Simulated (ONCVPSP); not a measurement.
Ra: excitation energies, all-electron against ONCV

Ra (Z = 88), optimised norm-conserving Vanderbilt (ONCV), made with ONCVPSP 4.0.1 (LDA (Perdew-Zunger), scalar-relativistic). Core [Xe] 4f14 5d10, reference 6s2 6p6 7s2. Waves: 6s+7s: rc 2.45 bohr, ncon 5, nbas 10, qcut 3.7 1/bohr, 3 projectors, debl 2.9 Ha; 6p: rc 3.40 bohr, ncon 3, nbas 6, qcut 3.7 1/bohr, 2 projectors, debl 2.8 Ha; d scattering state at 0.21 Ha: rc 2.85 bohr, ncon 5, nbas 10, qcut 3.5 1/bohr, 2 projectors, debl 2.6 Ha. Local part: polynomial inside 1.95 bohr (lpopt 5, dvloc0 3 Ha). Core correction: none.

In the d channel the program set the typed energies aside and used 0.050, 2.650 Ha.

Energies are relative to the spin-unpolarised reference configuration 6s2 6p6 7s2; without spin polarisation the order of configurations can differ from experiment.

```tsv
valence configuration	charge	ΔE all-electron (eV)	error AE − PS (meV)
6s2 6p6 7s1	+1	5.646	-0.8
6s2 6p6 7s0	+2	16.002	-1.9
6s2 6p5 7s2	+1	20.965	-46
```

Problem. What are ΔE and the potential's error for 6s2 6p6 7s1.5?

Solution. ΔE = 2.255 eV all-electron; the error (AE − PS) is -0.3 meV.

Levels in the configuration 6s2 6p6 7s0:

```json
{"level": "6s", "all-electron (eV)": "-47.562", "pseudo (eV)": "-47.559"}
{"level": "6p", "all-electron (eV)": "-28.867", "pseudo (eV)": "-28.863"}
```

Note: no bound ghost flagged; GHOST(+) flagged for s at 115.6 eV.

Timing: the ONCVPSP run behind this took 5.7 s of wall time on one thread (processor not recorded).
